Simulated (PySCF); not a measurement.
NMR data simulated for an unnamed compound:

1H NMR (500 MHz, computed): δ 7.84 (m, 2H), 7.56 (m, 1H), 7.51 (m, 2H), 4.29 (br s, 2H).

13C{1H} NMR (computed): δ 139.2 (CH), 137.1 (CH), 134.5 (C), 133.3 (CH).

Theoretical values (PySCF): coordinates at the PBE0-D3(BJ)/def2-SVP level, B3LYP/pcJ-1 coupling constants (spin–dipole term only in couplings to heteroatoms), GIAO PBE0/pcSseg-1 shieldings. Non-relativistic Hamiltonian, gas phase, equivalent nuclei averaged, single conformer.

Chemical shifts δ = σref − σ; TMS for 1H (31.27 ppm), 13C (184.41 ppm), all at this level.

Question: Which of these does the molecule contain: a benzene ring, an amide, a CH3CH2 unit, a CF3 group, an OH group?

Answer: 
- A benzene ring: yes.
- An amide: no.
- A CH3CH2 unit: no.
- A CF3 group: no.
- An OH group: yes (δH 4.29 (br s)).

The data belong to phenylboronic acid (OB(O)c1ccccc1, C₆H₇BO₂); they needn't prove each group on their own.

Carbon signals by region: 4 in the sp2 and nitrile region (100–160 ppm).

OH/NH shifts are gas-phase values; hydrogen bonding in solution moves them, usually downfield. A carbon bonded to boron is broadened by the quadrupolar boron nucleus and is often missing from a measured spectrum. Splittings below 1 Hz are ignored in the labels, and close J values are merged. Couplings among chemically equivalent protons are left out too, so labels in AA′BB′ or AA′XX′ sets are apparent multiplicities. Unscaled 3J(H,H) at this level run about 10 % above measured values. Shifts are as computed. Against solution values, carbons near 30 ppm lie about +2 ppm off and those near 130 ppm about +5 ppm. Of 1211 compounds with measured shifts, 218 miss one by over three times the rms of a fit or turn the order of signals round; such compounds aren't used in these exercises.

Wall times with 16 atoms in the input: PBE0/pcSseg-1 NMR shielding, 23 s; B3LYP/pcJ-1 indirect spin-spin coupling, 66 s. They ran on one thread (processor not recorded). Each time covers all that its run computed.
